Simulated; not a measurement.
Calculated with an electronic-structure code (gas phase, PBE0-D4/def2-TZVP geometries, no zero-point term in ΔE). CCSD(T)/CBS adds triple-zeta CCSD(T) − MP2 to the extrapolated MP2 energy (def2 sets, frozen cores). This one scheme is used for every species. Functionals use def2-TZVPP. Each species was taken in one conformer, which may not be the lowest.

Consider the ligand exchange at a B–C bond: `NBC(N)S` + HCl → `NBCl` + `NCS`.

| level | ΔE (eV) |
| --- | --- |
| r2SCAN0 | -0.98 |
| HF/def2-SVP | -1.13 |
| MP2/def2-SVP | -1.00 |
| SCS-MP2/def2-TZVPP | -0.95 |

Question: What does CCSD(T)/CBS give? (Estimate.)

Answer: the program gave: -0.92 eV. The listed levels differ from it by -0.06, -0.21, -0.08, -0.03 eV.

Largest T1 diagnostic among the species: 0.012.

At CCSD(T), def2-SVP lies −0.05 eV from the extrapolated value and def2-TZVPP +0.01 eV. Leaving LDA and LC-ωPBE aside and taking each functional with its dispersion term where it has one, the values, not all of them listed here, spread over 0.11 eV, from B2PLYP to revPBE-D4. LDA lies +0.11 eV from PBE without D4. In def2-TZVPP, CCSD(T) changes the Hartree–Fock value by +0.20 eV (the triples alone add +0.02 eV) and MP2 changes it by +0.17 eV.

CCSD(T)/CBS has its own doubt, a few kJ/mol and more with outer-core shells, so smaller differences from it don't rank the levels.

Wall times of runs on species here (2 to 12 atoms): revPBE-D4/def2-TZVPP single point (4 runs), 0.2 to 2.5 s each; PBE-D4/def2-TZVPP single point (4 runs), 0.25 to 2.8 s each; PBE0-D4/def2-TZVP relaxation (4 runs), 0.65 to 43 s each; PBE0-D4/def2-TZVP vibrational analysis (4 runs), 1.5 s to 2.5 min each. They ran on 2 to 4 threads of Arm Neoverse V2 (where recorded). Some hosts were shared with other jobs. The program was a development build.
